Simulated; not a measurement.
Exchange energies: the exact (Fock) value of the Kohn-Sham orbitals and density-functional approximations, as 100 (|E| - |E exact|)/|E exact|, negative where the magnitude is too small. Species: Rh4+ [Kr] 4d5; Au [Xe] 4f14 5d10 6s1; Fr+ [Rn]; Co4+ [Ar] 3d5; Cd [Kr] 4d10 5s2. Calculated with a radial shooting solver on a logarithmic mesh with Libxc functionals: non-relativistic Kohn-Sham, exchange-only B88, spin-polarised, spherical densities, point nucleus. Every spin shell is full or empty, so the densities are truly spherical. Functionals are evaluated on that one density, not self-consistently.

| functional | Rh4+ | Au | Fr+ | Co4+ | Cd |
|---|---|---|---|---|---|
| exact (hartree) | -132.591 | -338.019 | -394.214 | -56.5988 | -148.732 |
| LDA | -5.15 | -3.78 | -3.71 | -6.49 | -4.89 |
| B88 | -0.01 | +0.11 | +0.02 | +0.03 | +0.07 |
| PBE | -0.48 | -0.30 | -0.38 | -0.49 | -0.38 |
| RPBE | -0.26 | -0.18 | -0.27 | -0.11 | -0.19 |
| PW91 | -0.06 | +0.09 | 0.00 | -0.06 | +0.04 |
| SOGGA | -2.42 | -1.77 | -1.79 | -2.95 | -2.27 |
| revTPSS | -0.93 | -0.86 | -0.94 | -0.69 | -0.87 |
| r2SCAN | -0.10 | -0.15 | -0.23 | -0.01 | -0.06 |
| MS2 | -0.57 | -0.63 | -0.71 | -0.25 | -0.54 |
| MVS | +0.04 | +0.10 | +0.03 | -0.06 | +0.09 |

Timing: 5 timed runs behind this took 0.13 to 0.28 s of wall time each (median 0.2 s), on one thread (processor not recorded).
